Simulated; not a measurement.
Polarisabilities and homonuclear dispersion coefficients (atomic units). All-electron calculation, scalar-relativistic Kohn-Sham, LB94 model potential, spin-unpolarised, spherical densities, finite nucleus; Fermi nuclear charge, rms radius of each element as measured or else 0.836 A^(1/3) + 0.57 fm. Program: a radial shooting solver on a logarithmic mesh with Libxc functionals. Response by self-consistent Sternheimer equations with the Hartree and adiabatic LDA kernel, the relativistic mass of each level held fixed and spin-orbit coupling left out. For heavy and open-shell atoms this level of theory can miss by tens of per cent. "Uncoupled" leaves out the induced potential. Quadrupole and octupole values are given only where no p, d or f shell is open.

| species | configuration | alpha1 (bohr^3) | alpha1, uncoupled | alpha2 (bohr^5) | alpha3 (bohr^7) | C6 | C8 | recommended alpha1 |
|---|---|---|---|---|---|---|---|---|
| Br3+ | [Ar] 3d10 4s2 4p2 | 5.675 | 9.104 | - | - | 21.06 | - | - |
| Rb | [Kr] 5s1 | 154.8 | 198.3 | 3546 | 87850 | 1689 | 198600 | 319.8 +/- 0.3 |
| Ta+ | [Xe] 4f14 5d3 6s1 | 32.51 | 54.33 | - | - | 260.0 | - | - |
| Ni+ | [Ar] 3d9 | 6.580 | 8.838 | - | - | 22.32 | - | - |
| Se+ | [Ar] 3d10 4s2 4p3 | 13.74 | 21.17 | - | - | 82.99 | - | - |
| Pt | [Xe] 4f14 5d9 6s1 | 30.23 | 58.06 | - | - | 277.1 | - | 48 +/- 4 |
| Kr2+ | [Ar] 3d10 4s2 4p4 | 7.327 | 11.52 | - | - | 35.95 | - | - |
| In3+ | [Kr] 4d10 | 3.467 | 5.253 | 9.573 | 33.92 | 15.44 | 181.7 | - |
| Hs3+ | [Rn] 5f14 6d4 7s1 | 12.03 | 20.42 | - | - | 90.69 | - | - |

Recommended values: Schwerdtfeger and Nagle, table of static dipole polarisabilities (2023 update), measured or computed.

Beside tabulated values, note that spin-unpolarised runs miss the spin-polarisation part of the exchange energy of open shells.

Cost: 9 timed runs behind this took 0.63 to 2.2 s of wall time each (median 1 s), on one thread (processor not recorded).
